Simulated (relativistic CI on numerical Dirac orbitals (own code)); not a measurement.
Method of calculation: Dirac-Coulomb-Breit CI, KLI orbitals optimised for each configuration, a model potential for QED, unscaled Slater integrals (own radial code, finite nucleus).

The strongest absorption lines from the ground level of an ion, among the configurations computed and to levels below about 43600 eV (vacuum wavelength in nm, gf): 0.03053 (0.37), 0.03770 (0.46), 0.03772 (0.83), 0.03773 (1.5), 0.04104 (0.43), 0.04115 (0.54), 0.05434 (2.1), 0.10852 (1.2).

(1) Which ion is it?
A. No XCVI
B. Rg CV
C. Rg CVII
D. Rg CIII

## Answers

(1) B. Rg CV has 7 electrons and the ground level 2s2 2p3 2P°_3/2; the strongest line goes to 2s2 2p2 3d 2D_5/2. The pattern of lines fixes the number of electrons, and along that sequence the line energies rise steadily with the charge (about as its square where n changes within one kind of shell, about linearly where n is kept but much faster in heavy ions where fine structure, which grows about as Z⁴, sets the gap, and irregularly where shells cross), which fixes Z. Configurations outside the model, such as inner-shell arrays, can give stronger lines. At this charge energies of transitions that change n are usually good to better than 1 %, and those within a shell (Δn = 0) to a few per cent.

LS names give the leading component of a level, which can be under half, so a name can repeat, a term be missing and a line seem to break the LS rules.

Run time: the run behind this took 0.73 s (wall time) on one thread (processor not recorded).
